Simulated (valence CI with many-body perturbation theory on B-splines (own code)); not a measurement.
The numbers below are computed, except where a source is named.
Bk57+: input, log and results

Method: relativistic CI+MBPT: four valence electrons over a frozen Dirac-Fock core [Kr], a basis of 6 s, 6 p, 5 d, 5 f, 1 g functions for each j, with the one-electron correlation potential Σ1 (screened to all orders), the two-electron term Σ2, the three-electron term Σ3, Breit, model QED; selected single and double excitations, second order for the rest, scaled by the run's own slope (own B-spline code, finite nucleus).

Command, and the settings that its task file holds:

```sh
python run_cv.py task.json out
```

```
atom Bk  Z=97  mass_number=247  rms_radius_fm=5.8153
core [Kr]
valence 4d4
avg = 1
basis = S
breit = 1
cap = 1500
capref = 1200
cscale = 1
de = 0.0
dress = 0
eps = 2e-08
extrap = 1
h = 0.27
hh = 1
l2 = 3
lcore = 6
maxit = 60
n2 = 5
natural = 1
nlev = 21
nno = [3, 3, 3, 3, 1]
nroot = 26
nsp = [3, 3, 2, 2, 0]
pt2 = 1
qed = 1
rpa = 1
s1 = 1
s2 = 1
s3 = 1
screen = 1
tol = 2e-05
whole = 1
```

It took 31 s on 1 thread of Arm Neoverse V1, with other jobs on the host.

Log. The first blocks belong to the next ion, which gives the ionisation energy. Fields: 2J, parity (1 odd), roots, reference size, generating configurations, candidates as configurations/state functions, variational space P, stored matrix elements, Davidson steps; e2 is the range of second-order energies in hartree. The first line gives the box (bohr), its intervals, the orbitals and the steps of their self-consistent field. Window is the range of levels sought, series limit the energy at which the first omitted orbital would enter, core excitation an estimate of the first excitation out of the core, left out the lowest levels not solved, and shifts from estimates the range by which levels moved from their first estimate, all in cm⁻¹.

```
rmax 2.6 intervals 56 orbitals 40 references ['4d4', '4d3 4f', '4d2 4f2', '4d3 5s', '4d 4f3'] scf 3 t 0.9
2J=3 par=0 roots 2 ref 38 generators 3 cand 792/1911 P 65/150 nnz 0 it 0
2J=3 par=0 roots 2 ref 38 generators 6 cand 1398/3408 P 318/749 nnz 0 it 0
   second order: generators 10 cand 1802/4326 e2 -0.00016 -0.00009
reference levels 697, estimated 31, window 1613959 1/cm; series limit 14092936, core excitation 2017448
2J=0 par=0 roots 4 ref 26 generators 8 cand 3579/7860 P 132/298 nnz 0 it 0
2J=0 par=0 roots 4 ref 26 generators 10 cand 3460/7588 P 802/1500 nnz 0 it 5
   second order: generators 11 cand 2790/6386 e2 -0.00020 -0.00005
2J=2 par=0 roots 3 ref 44 generators 5 cand 3309/20102 P 65/299 nnz 0 it 0
2J=2 par=0 roots 3 ref 44 generators 10 cand 3610/21199 P 277/1497 nnz 0 it 5
   second order: generators 10 cand 3398/20001 e2 -0.00174 -0.00087
2J=8 par=0 roots 5 ref 85 generators 6 cand 3302/32015 P 42/299 nnz 0 it 0
2J=8 par=0 roots 5 ref 85 generators 11 cand 3640/34664 P 195/1488 nnz 0 it 5
   second order: generators 14 cand 4179/42006 e2 -0.00357 -0.00225
2J=4 par=0 roots 6 ref 78 generators 8 cand 3720/31543 P 43/289 nnz 0 it 0
2J=4 par=0 roots 6 ref 78 generators 11 cand 3690/31332 P 195/1494 nnz 0 it 10
   second order: generators 12 cand 3538/30127 e2 -0.00435 -0.00188
2J=6 par=0 roots 4 ref 77 generators 5 cand 3311/32938 P 46/293 nnz 0 it 0
2J=6 par=0 roots 4 ref 77 generators 10 cand 3631/35406 P 183/1496 nnz 0 it 5
   second order: generators 11 cand 3494/34203 e2 -0.00323 -0.00249
2J=10 par=0 roots 2 ref 63 generators 2 cand 1072/5765 P 47/295 nnz 0 it 0
2J=10 par=0 roots 2 ref 63 generators 6 cand 3510/29411 P 196/1497 nnz 0 it 5
   second order: generators 8 cand 3361/28209 e2 -0.00191 -0.00171
2J=12 par=0 roots 2 ref 54 generators 2 cand 924/3946 P 60/299 nnz 0 it 0
2J=12 par=0 roots 2 ref 54 generators 6 cand 3289/22424 P 273/1498 nnz 0 it 5
   second order: generators 8 cand 3076/21225 e2 -0.00116 -0.00102
left out: unestimated 2478580, estimated 1901645, shifts from estimates -324 to 0
operators 2.8
```

The Davidson iterations converged.

The last digits are not significant, and no measured levels were compared; by estimate large intervals hold to a few tenths of a per cent, small ones and those within an open d or f shell to about a per cent. Among the levels kept, up to 890 cm⁻¹ of a level comes from second order outside the variational space, and about a tenth of that is noise between levels of different J, which matters for small intervals. The list stops below the first excitations out of the core. Only levels of the ground parity were solved; by the run's estimate the other parity begins above the list, which can be wrong where configurations are misplaced.

```yaml
Valence_energy: -551.9981 hartree
Ionisation_energy: "3631.4 eV (NIST: 3630 ± 6 eV (theoretical))"
Reference_configurations_for_the_orbitals: 4d4, 4d3 4f, 4d2 4f2, 4d3 5s, 4d 4f3
Radial_orbitals: 40
Box_radius: 2.575 bohr
Largest_variational_space: 1500
Lowest_levels: (4d3/2^4) J=0 0.00, (4d3/2^3 4d5/2) J=1 71.09, (4d3/2^3 4d5/2) J=4 78.40, (4d3/2^3 4d5/2) J=2 80.40, (4d3/2^3 4d5/2) J=3 82.05, (4d3/2^2 4d5/2^2) J=2 [a] 146.97, (4d3/2^2 4d5/2^2) J=0 [a] 147.31, (4d3/2^2 4d5/2^2) J=4 [a] 149.39, (4d3/2^2 4d5/2^2) J=3 [a] 150.18, (4d3/2^2 4d5/2^2) J=5 152.57, (4d3/2^2 4d5/2^2) J=6 154.66, (4d3/2^2 4d5/2^2) J=1 155.46, (4d3/2^2 4d5/2^2) J=3 [b] 156.80, (4d3/2^2 4d5/2^2) J=4 [b] 157.79 eV
```

Levels are named by their leading jj configuration (3d3/2^4 stands for four electrons in 3d with j = 3/2), which in mixed levels can hold well under half, so a name can repeat and another be missing. Letters in brackets count levels of one name in rising energy.
